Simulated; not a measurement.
Removal energies from the livermorium ion Lv13+, [Rn] 5f14 6d3, by Delta-SCF beside the eigenvalue of the level emptied. Calculated with a radial shooting solver on a logarithmic mesh with Libxc functionals: scalar-relativistic Kohn-Sham, r2SCAN, spin-polarised, spherical densities, finite nucleus; meta-GGA in the generalised Kohn-Sham scheme; Fermi nuclear charge, rms radius of each element as measured or else 0.836 A^(1/3) + 0.57 fm. Open shells are filled with parallel spins first.

6d: final configuration [Rn] 5f14 6d2; Delta-SCF (eV) 222.22; -eigenvalue (eV) 213.30
6p: final configuration [Hg] 5f14 6p5 6d3; Delta-SCF (eV) 299.77; -eigenvalue (eV) 289.81
5f: final configuration [Rn] 5f13 6d3; Delta-SCF (eV) 347.30; -eigenvalue (eV) 332.39
6s: final configuration [Xe] 4f14 5d10 5f14 6s1 6p6 6d3; Delta-SCF (eV) 405.75; -eigenvalue (eV) 394.19

Run times: 5 timed runs behind this needed 0.23 to 0.29 s of wall time each (median 0.24 s), on one thread (processor not recorded).
